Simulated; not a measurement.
All-electron atom: Am37+ in [Kr] 4d10 4f12. Calculated with a radial shooting solver on a logarithmic mesh with Libxc functionals: non-relativistic Kohn-Sham, LDA (Slater exchange, Perdew-Wang correlation), spin-unpolarised, spherical densities, point nucleus; relativity is left out, which matters for an element this heavy.

Normalised radial functions P(r) = r R(r), r in bohr:

```
   r/bohr * 3d, o 5s (the largest magnitude, 2.83, reaches the edge; | marks zero, & curves that meet)
 0.001319                             *o
 0.001499                             *o
 0.001703                             *o
 0.001952                             *o
 0.002218                             * o
 0.002521                             * o
 0.002888                             * o
 0.003283                             * o
 0.003731                             * o
  0.00424                             *  o
 0.004858                             *  o
 0.005521                             *  o
 0.006275                             *  o
 0.007132                             *  o
 0.008171                             *  o
 0.009287                             *  o
  0.01056                             *  o
    0.012                             |* o
  0.01374                             |*o
  0.01562                             |*o
  0.01775                             |o*
  0.02034                             o *
  0.02312                            o|  *
  0.02628                           o |   *
  0.02986                          o  |    *
  0.03421                         o   |      *
  0.03889                        o    |        *
   0.0442                        o    |          *
  0.05023                        o    |             *
  0.05755                         o   |               *
  0.06541                           o |                  *
  0.07434                             o                     *
  0.08517                             |  o                     *
   0.0968                             |    o                    *
     0.11                             |     o                    *
    0.125                             |      o                   *
   0.1433                             |     o                  *
   0.1628                             |  o                  *
   0.1851                            o|                 *
   0.2103                        o    |             *
    0.241                     o       |         *
   0.2739                   o         |      *
   0.3113                    o        |   *
   0.3538                        o    | *
   0.4053                             |&
   0.4606                             *       o
   0.5236                             *            o
   0.5998                             *              o
   0.6817                             *              o
   0.7748                             *           o
   0.8806                             *       o
    1.009                             *    o
    1.147                             * o
    1.303                             *o
    1.481                             &
    1.697                             &
    1.929                             &
```

3d: eigenvalue -5167.3 eV, 0 radial nodes, <r> = 0.135 bohr, 90 % of the charge inside 0.207 bohr. 5s (empty): eigenvalue -1253.2 eV, 4 radial nodes at r = 0.0202, 0.0744, 0.182, 0.394 bohr, <r> = 0.618 bohr, 90 % of the charge inside 0.856 bohr.

Timing: the calculation behind this needed 0.08 s of wall time on one thread (processor not recorded).
